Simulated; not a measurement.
The numbers below are computed, except where a source is named.
Ra87+, 1 electrons, occupied as 1s1.

Level of theory: scalar-relativistic Kohn-Sham, LDA (Slater exchange, VWN5 correlation), spin-polarised, spherical densities, finite nucleus; open shells are filled with parallel spins first (spin-orbit coupling, left out, can overturn this in heavy ions); Fermi nuclear charge, rms radius 5.7211 fm (a radial shooting solver on a logarithmic mesh with Libxc functionals).

Energy parts (eV):
total: -119038.64
kinetic: 154637.22
electron-nucleus: -273793.40
Hartree: 903.08
exchange-correlation: -785.54

Orbitals (lengths in bohr, moments of r in powers of bohr):
orbital,occ.,eigenvalue (eV),<r^2>
1s up,1,-118396.8,0.0002902

The highest occupied level is 1s up at -118397 eV. The spin density at the nucleus is 2056953 e/bohr^3 (1s 2056953).

The calculation behind this took 0.03 s of wall time on one thread (processor not recorded).
